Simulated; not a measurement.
Reaction (ligand exchange at a Ge–N bond): `O=C(S)[NH][GeH3]` + `CNBF` → `C[N]([GeH3])BF` + `NC(=O)S`

Gas-phase electronic energies from the program, PBE0-D4/def2-TZVP geometries. CCSD(T)/CBS adds triple-zeta CCSD(T) − MP2 to the extrapolated MP2 energy (def2 sets, frozen cores). This one scheme is used for every species. DFT in def2-TZVPP. For Ge outer-core shells are correlated without core-valence functions, which leaves a few kJ/mol of doubt a bond. Scalar relativity is left out up to krypton. One conformer a species, not always the lowest.

```
             level  ΔE (kcal/mol)  difference from CCSD(T)/CBS
          BHLYP-D4            6.4                          0.5
            revPBE            6.5                          0.6
              BLYP            6.6                          0.7
              PBE0            6.4                          0.5
           r2SCAN0            6.3                          0.4
RPA@PBE/def2-TZVPP            5.8                         -0.1
       HF/def2-SVP            9.1                          3.2
     HF/def2-TZVPP            7.4                          1.5
      HF/CBS(def2)            7.3                          1.4
    CCSD/CBS(def2)            6.0                          0.1
       CCSD(T)/CBS            5.9                            0
```

(1) What do rigid-rotor, harmonic-oscillator terms from PBE0-D4/def2-TZVP frequencies (298.15 K, 1 bar) make of the CCSD(T)/CBS value? (Best estimate.)

Largest T1 diagnostic among the species: 0.015.

Answers

(1) The calculation gave: ΔZPE = -0.5 kcal/mol, ΔH = +5.5 kcal/mol, ΔS = 7 J/(mol·K), ΔG = +4.9 kcal/mol.

Leaving LDA and LC-ωPBE aside and taking each functional with its dispersion term where it has one, the values, not all of them listed here, spread over 0.7 kcal/mol, from revPBE-D4 to B2PLYP. At CCSD(T), def2-SVP lies +2.3 kcal/mol from the extrapolated value and def2-TZVPP +0.1 kcal/mol. In def2-TZVPP, CCSD(T) changes the Hartree–Fock value by −1.4 kcal/mol (the triples alone add −0.1 kcal/mol) and MP2 changes it by −1.4 kcal/mol.

CCSD(T)/CBS has its own doubt, a few kJ/mol and more with outer-core shells, so smaller differences from it don't rank the levels.

Wall-clock times of runs on species here (7 to 12 atoms): revPBE-D4/def2-TZVPP single point (4 runs), 1.4 to 3.8 s each; LC-wPBE/def2-TZVPP single point (4 runs), 1.8 to 4 s each; BHLYP-D4/def2-TZVPP single point (4 runs), 1.9 to 6 s each; CCSD(T)/def2-SVP single point (4 runs), 1.6 to 13 s each; PBE0-D4/def2-TZVP relaxation (4 runs), 17 to 42 s each; PBE0-D4/def2-TZVP vibrational analysis (4 runs), 62 s to 3.6 min each. They ran on 2 to 4 threads of various AMD EPYC, Arm Neoverse and Intel Xeon processors (where recorded). Some hosts were shared with other jobs. The program was a development build.
